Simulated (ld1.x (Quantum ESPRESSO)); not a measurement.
Reading a pseudo-wave (radium (Ra))

Columns: radius, all-electron u(r) and pseudo u(r) of the 6p shell (level -17.31 eV) of radium in the configuration [Xe] 4f14 5d10 6s2 6p6 6d0 7s1.5 7p0.5; PW91, scalar-relativistic, TM scheme, ld1.x (Quantum ESPRESSO) 7.5.

```tsv
r (bohr)	all-electron	pseudo
0.200	0.0873	0.0112
0.400	0.0583	0.0462
0.600	-0.3948	0.1097
0.800	-0.3113	0.2078
1.000	0.0417	0.3431
1.200	0.3909	0.5042
1.400	0.6358	0.6601
1.600	0.7689	0.7703
1.800	0.8132	0.8131
2.000	0.7968	0.7968
2.200	0.7433	0.7433
2.400	0.6706	0.6706
2.600	0.5907	0.5907
2.800	0.5112	0.5112
3.000	0.4366	0.4366
3.200	0.3692	0.3692
3.400	0.3098	0.3098
3.600	0.2584	0.2584
3.800	0.2146	0.2146
4.000	0.1776	0.1776
4.200	0.1465	0.1465
4.400	0.1206	0.1206
4.600	0.0991	0.0991
4.800	0.0812	0.0812
5.000	0.0664	0.0664
5.200	0.0543	0.0543
```

Question: How many radial nodes do the two functions have?

Answer: The all-electron 6p function has n − l − 1 = 4 (the table is too coarse to show those close to the nucleus); the pseudo-wave has 0, since the states of the same l below it are removed with the core.

Question: At about which radius was the pseudo-wave matched?

Answer: 2.05 bohr. The columns agree to 0.0005 from 1.80 bohr on; several derivatives are matched, so the curves merge somewhat inside the radius.

Question: Where does each function peak?

Answer: Outermost all-electron maximum near 1.80 bohr, pseudo maximum near 1.80 bohr (to the table’s step).

Question: Is the pseudo-wave norm-conserving?

Answer: Yes: the TM scheme keeps the norm inside the radius equal to the all-electron one, which fixes the energy derivative of the logarithmic derivative at the level.

Timing: the run behind this took 4.5 s on one thread (processor not recorded).
